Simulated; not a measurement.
Consider the substitution at a C–O bond: `BNCOC=C` + `C=C(N)O` → `C=COC(=C)N` + `BNCO`.

Computed with an electronic-structure code on PBE0-D4/def2-TZVP structures; ΔE is electronic, products minus reactants. CCSD(T)/CBS is the MP2 limit (def2-TZVPP, def2-QZVPP) plus CCSD(T) − MP2 in def2-TZVPP, frozen cores. DFT in def2-TZVPP. B3LYP here is the variant with VWN-RPA as its local correlation; programs differ in this. Each species was taken in one conformer, which may not be the lowest.

(1) Is it downhill or uphill in electronic energy at CCSD(T)/CBS, and by how much? (Best estimate.)

(2) What do these levels give: PBE-D4, r2SCAN-D4, B3LYP-D4, ωB97M-V, B2PLYP, r2SCAN, B3LYP, HF/def2-QZVPP, MP2/def2-QZVPP, SCS-MP2/def2-QZVPP, HF/CBS(def2), MP2/CBS(def2)? (Best estimate.)

Largest T1 diagnostic among the species: 0.013.

## Answers

(1) The program gave: Uphill: ΔE = +3.6 kcal/mol.

(2) The calculation gave: PBE-D4 3.8, r2SCAN-D4 4.6, B3LYP-D4 3.6, ωB97M-V 4.1, B2PLYP 3.9, r2SCAN 4.6, B3LYP 3.7, HF/def2-QZVPP 4.4, MP2/def2-QZVPP 4.2, SCS-MP2/def2-QZVPP 3.7, HF/CBS(def2) 4.5, MP2/CBS(def2) 4.2 kcal/mol.

Wall-clock times of runs on species here (9 to 14 atoms): PBE-D4/def2-TZVPP single point (4 runs), 2.4 to 4 s each; CCSD(T)/def2-TZVPP single point (4 runs), 78 s to 7.6 min each. They ran on 2 to 4 threads of various Arm Neoverse and Intel Xeon processors. The hosts were shared with other jobs. The program was a development build.
